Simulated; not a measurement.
Spin states of RuF4, started square planar. Each multiplicity (1, 3, 5) was relaxed separately from this start (or a copy with other small noise):

```xyz
5

Ru    -0.0211     0.0076    -0.0568
F      2.0732     0.0078     0.0134
F     -0.0347     1.9894     0.0291
F     -2.0324     0.0458     0.0417
F      0.0150    -2.0506    -0.0274
```

Charge 0. Energies are electronic, without zero-point terms. Only these multiplicities were tried. The multiplicity alone is fixed; the spatial state is the one that the search reached.

Results with PBE0/def2-TZVP with def2 ECPs (unrestricted):

```tsv
state	ΔE (kcal/mol)	<S²>	point group	bonding	Hessian
broken-symmetry M_S = 0 state	24.2	1.67	D4h	same bonds, square planar	minimum
triplet	17.5	2.62	D4h	same bonds, square planar	minimum
quintet	0.0	6.01	D2d	same bonds, four-coordinate with largest angles of 166° and 166°	minimum
```

- broken-symmetry M_S = 0 state: distances Ru1–F2 1.816 Å, Ru1–F3 1.816 Å, Ru1–F4 1.816 Å, Ru1–F5 1.816 Å; angles at Ru1 90, 90, 90, 90, 180, 180°.
- triplet: distances Ru1–F2 1.817 Å, Ru1–F3 1.817 Å, Ru1–F4 1.817 Å, Ru1–F5 1.817 Å; angles at Ru1 90, 90, 90, 90, 180, 180°.
- quintet: distances Ru1–F2 1.834 Å, Ru1–F3 1.834 Å, Ru1–F4 1.834 Å, Ru1–F5 1.834 Å; angles at Ru1 91, 91, 91, 91, 166, 166°.

Spin–orbit coupling is left out, which matters for heavy atoms.
broken-symmetry M_S = 0 state: With <S²> = 1.67, this M_S = 0 solution mixes singlet and higher spin states and is not a pure singlet.
triplet: <S²> is 2.62 against 2.00 for a pure state, so the energy is that of a mixture of spin states.
